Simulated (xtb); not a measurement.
F2Sn, triplet, from a rough starting geometry (GFN-xTB shapes and energies of metal compounds can be far from the true ones) (the spin is typed, not shown lowest).

Input for xtb:
```
$ xtb mol.xyz --gfn 2 --uhf 2 --opt vtight --json

# file mol.xyz
3

Sn     0.03434214     0.01638514     0.86394838
F      0.75314461     1.45254605    -0.43222953
F     -0.80681204    -1.38402003    -0.43776080
```

Question: What does this run give for the total energy at the end of the optimisation, dipole moment?

Answer: 
The total energy at the end of the optimisation comes out as -11.508964 Ha and the dipole moment is 2.69 D.
